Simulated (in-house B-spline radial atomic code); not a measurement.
RPA and G0W0 for N⁶⁺, 1s1, highest spin, as one setting changes: the share of exact exchange in the PBE hybrid start. A dash marks a level of low quasi-particle weight. Computed with a B-spline radial code for spherical atoms: all electrons, non-relativistic, point nucleus, each spin shell either full or empty, empty states to l = 9 with an (l + 1/2)⁻⁴ tail; G0W0 by contour deformation at full frequency.

Relativity, left out, deepens the 1s level by about Z⁴α²/8 hartree.

With one electron the exact correlation energy is zero, so what RPA and GW give is self-correlation.

```csv
share of exact exchange in the PBE hybrid start,mean-field level (eV),G0W0 level (eV),RPA correlation (Eh)
0,-622.32,1s up -666.32,-0.022946
0.1,-626.77,1s up -666.34,-0.022786
0.2,-631.22,1s up -666.37,-0.022629
0.3,?,?,?
0.4,-640.14,1s up -666.42,-0.022322
0.5,-644.60,1s up -666.44,-0.022172
0.6,-649.07,1s up -666.46,-0.022025
0.7,-653.54,1s up -666.48,-0.021881
0.8,?,?,?
0.9,-662.48,1s up -666.52,-0.021598
1,-666.96,1s up -666.53,-0.02146
```

What belongs in the row for 0.8?

mean-field level (eV): -658.01; G0W0 level (eV): 1s up -666.50; RPA correlation (Eh): -0.021738.

What belongs in the row for 0.3?

mean-field level (eV): -635.68; G0W0 level (eV): 1s up -666.40; RPA correlation (Eh): -0.022474.

At what share of exact exchange does G0W0 leave the highest level unchanged?

Near 0.99, where the shift changes sign (-4.035 eV at 0.9, +0.426 eV at 1).

Timing: 11 timed runs behind this took 0.5 to 0.6 s of wall time each (median 0.5 s), on one thread (processor not recorded).
